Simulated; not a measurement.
At3+, configuration [Hg] 6p2 (the NIST ground configuration).

All-electron calculation, scalar-relativistic Kohn-Sham, SCAN, spin-polarised, spherical densities, finite nucleus; open shells are filled with parallel spins first (spin-orbit coupling, left out, can overturn this in heavy ions); meta-GGA in the generalised Kohn-Sham scheme; Fermi nuclear charge, rms radius 5.5391 fm. Program: a radial shooting solver on a logarithmic mesh with Libxc functionals.

Energy parts (eV):
total: -622089.95
kinetic: 710260.04
electron-nucleus: -1555886.08
Hartree: 234740.49
exchange-correlation: -11204.40

Orbitals (lengths in bohr, moments of r in powers of bohr):
orbital  occ.  eigenvalue (eV)   <1/r>
1s up       1        -95998.63   107.2
1s down     1        -95998.58   107.2
2s up       1        -17461.13   25.24
2s down     1        -17461.11   25.24
2p up       3        -14855.67   21.86
2p down     3        -14855.62   21.86
3s up       1        -4297.683   9.350
3s down     1        -4297.648   9.350
3p up       3        -3554.736   8.378
3p down     3        -3554.694   8.378
3d up       5        -2828.784   7.829
3d down     5        -2828.737   7.829
4s up       1        -1042.780   4.039
4s down     1        -1042.734   4.038
4p up       3        -798.4144   3.615
4p down     3        -798.3713   3.615
4d up       5        -524.9078   3.256
4d down     5        -524.8464   3.256
4f up       7        -226.8866   2.882
4f down     7        -226.7928   2.883
5s up       1        -219.8945   1.735
5s down     1        -219.8881   1.732
5p down     3        -149.6141   1.496
5p up       3        -149.5321   1.498
5d up       5         -70.4825   1.176
5d down     5         -70.2548   1.183
6s up       1         -48.6385  0.6869
6s down     1         -46.6930  0.7020
6p up       2         -33.5571  0.5648

The highest occupied level is 6p up at -33.557 eV. The spin density at the nucleus is -19.56 e/bohr^3 (1s -0.69, 2s 0.28, 3s 1.43, 4s 2.22, 5s 9.88, 6s -32.67). Summed over all electrons, <r^2> = 46.52 bohr^2, which gives a Langevin (diamagnetic) susceptibility term of -36.8 x 10^-6 cm^3/mol. For comparison, the ionisation energy in NIST's Atomic Spectra Database is 39.650 eV (semi-empirical). In exact Kohn-Sham theory the highest level is minus the ionisation energy, but local and semilocal functionals leave it too shallow, through self-interaction and a potential that decays too fast; potentials with the right tail come closer.

Empty levels of this run are not shown, since the potential may be unsettled where no density lies.

Timing: the calculation behind this needed 0.5 s of wall time on one thread (processor not recorded).
